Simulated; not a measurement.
Values are calculated unless marked as measured or tabulated.
Q: Coulomb parameter of the 6d shell of neutral copernicium in the model configuration [Rn] 5f14 6d8.5 7s2 7p1.5, as a second difference U = [E(n + 0.5) + E(n - 0.5) - 2 E(n)] / (0.5)^2 with all orbitals relaxed. "Bare": the charge of the atom changes with n. "Screened": the 7p shell takes up the change at fixed total charge, which measures U(6d,6d) + U(7p,7p) - 2 U(6d,7p). Code: a radial shooting solver on a logarithmic mesh with Libxc functionals. Model: scalar-relativistic Kohn-Sham, PBEsol, spin-unpolarised, spherical densities, point nucleus. Estimate both.

A: U(bare) = 9.162 eV, U(screened by 7p) = 2.181 eV, against the Slater integral F0(6d,6d) = 14.761 eV with frozen orbitals. The step up makes a negative ion, whose loosely bound charge lowers the bare value.

Run times: 5 timed runs behind this took 0.24 to 0.31 s of wall time each (median 0.24 s), on one thread (processor not recorded).
